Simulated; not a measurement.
Reactions of `FC(F)=N[SiH3]`.

Calculated with an electronic-structure code (gas phase, PBE0-D4/def2-TZVP geometries, no zero-point term in ΔE). CCSD(T)/CBS adds triple-zeta CCSD(T) − MP2 to the extrapolated MP2 energy (def2 sets, frozen cores). This one scheme is used for every species, atoms too. Double bonds are as drawn, so ΔE can hold a change between cis and trans. Functionals use def2-TZVPP. Open shells (•) are unrestricted, without spin–orbit coupling. Spin–orbit coupling would lower the free atoms: a little for C, F, Si. Each species was taken in one conformer, which may not be the lowest.

| reaction | CCSD(T)/CBS(def2) (kcal/mol) |
| --- | --- |
| `FC(F)=N[SiH3]` → `FC1(F)N[SiH2]1` | 23.9 |
| `FC(F)=N[SiH3]` + H₂O → `O/C(F)=N/[SiH3]` + H–F | -8.7 |
| `FC(F)=N[SiH3]` → `N=C(F)F` + `[SiH2]` | 68.1 |
| `FC(F)=N[SiH3]` + `BO` → `BO[SiH3]` + `N=C(F)F` | ? |
| `FC(F)=N[SiH3]` + `BO[SiH2]S` → `BO[SiH2]S[SiH3]` + `N=C(F)F` | ? |
| `FC(F)=N[SiH3]` → `F/C=N/[SiH2]F` | -47.7 |
| `FC(F)=N[SiH3]` + `CC(=N)[SiH3]` → `C/C([SiH3])=N\[SiH3]` + `N=C(F)F` | 5.9 |
| `FC(F)=N[SiH3]` + CH₃NH₂ → `NC/C(F)=N/[SiH3]` + H–F | -12.4 |
| `FC(F)=N[SiH3]` → C• + 2 F• + 3 H• + N• + Si• | 694.3 |
| `FC(F)=N[SiH3]` + `CCSS` → `CCSS[SiH3]` + `N=C(F)F` | ? |

Fill in the missing values. (An estimate is asked.)

Computed: `FC(F)=N[SiH3]` + `BO` → `BO[SiH3]` + `N=C(F)F`: -7.5 kcal/mol; `FC(F)=N[SiH3]` + `BO[SiH2]S` → `BO[SiH2]S[SiH3]` + `N=C(F)F`: -3.4 kcal/mol; `FC(F)=N[SiH3]` + `CCSS` → `CCSS[SiH3]` + `N=C(F)F`: -2.4 kcal/mol.

Largest T1 diagnostic: 0.014, for `[SiH2]`.

Wall-clock times of runs on species here (2 to 14 atoms): PBE0-D4/def2-TZVPP single point (18 runs), 0.15 to 12 s each on 2 to 4 threads, plus one NVIDIA H100 GPU for one of the runs; PBE0-D4/def2-TZVP vibrational analysis (15 runs), 0.8 s to 9.5 min each on 2 to 4 threads. They ran on various AMD EPYC, Arm Neoverse and Intel Xeon processors (where recorded). Some hosts and some GPUs were shared, so the times are rough. The program was a development build.
